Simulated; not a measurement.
Reactions of CH6Cl2O2Si2 (`O[Si](O)(Cl)C[SiH2]Cl`).

Isolated molecules relaxed with PBE0-D4/def2-TZVP; ΔE leaves out vibrations. CCSD(T)/CBS is the MP2 limit (def2-TZVPP, def2-QZVPP) plus CCSD(T) − MP2 in def2-TZVPP, frozen cores. This one scheme is used for every species. DFT in def2-TZVPP. One conformer a species, not always the lowest.

```
                                                                       reaction  MP2/CBS(def2) (kcal/mol)  r2SCAN-D4 (kcal/mol)  CCSD/CBS(def2) (kcal/mol)
            `O[Si](O)(Cl)C[SiH2]Cl` + `FCCl` → `O[Si](O)(Cl)Cl` + `FCC[SiH2]Cl`                     -23.2                 -22.2                      -23.6
`O[Si](O)(Cl)C[SiH2]Cl` + `OC[SiH2]Cl` → `O[Si](O)(Cl)[SiH2]Cl` + `OCC[SiH2]Cl`                      15.8                  14.3                       13.9
                              `O[Si](O)(Cl)C[SiH2]Cl` → `O[SiH2]C[Si](O)(Cl)Cl`                       3.1                   3.1                        3.5
                      `O[Si](O)(Cl)C[SiH2]Cl` + H₂ → `O[SiH](O)C[SiH2]Cl` + HCl                      24.9                  24.2                       21.6
```

Task: Give the CCSD(T)/CBS values in the same order. (Estimate.)

Result: The calculation gave: -22.7, 14.2, 3.3, 22.6 kcal/mol.

Largest T1 diagnostic: 0.011, for `O[Si](O)(Cl)[SiH2]Cl`.

Wall times of runs on species here (2 to 12 atoms): CCSD(T)/def2-QZVPP single point (3 runs), 0.15 to 20 s each; PBE0-D4/def2-TZVP vibrational analysis (6 runs), 0.15 s to 3.6 min each. They ran on 2 to 4 threads of Arm Neoverse V1 or Arm Neoverse V2 (where recorded). Some hosts were shared, so the times are rough. The program was a development build.
